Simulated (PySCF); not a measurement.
# Electron correlation in Te- (tellurium, charge -1)

[Kr] 4d10 5s2 5p5, 2P determinant. Calculation: PySCF 2.14, in x2c-TZVPPall with one added diffuse shell each of s, p, d, f type (9s7p5d3f, 76 functions); scalar relativity by spin-free X2C-1e. Frozen: [Kr] 4d10; 7 electrons correlated.

```
  level  correlation energy (mhartree)
   CCSD                        -127.32
    (T)                          -5.21
CCSD(T)                        -132.53
```

Diagnostics: T1 = 0.010, D1 = 0.0247, largest double amplitude 0.035.

Cost of the coupled-cluster step: roughly 6 core-seconds, for 7 correlated electrons.
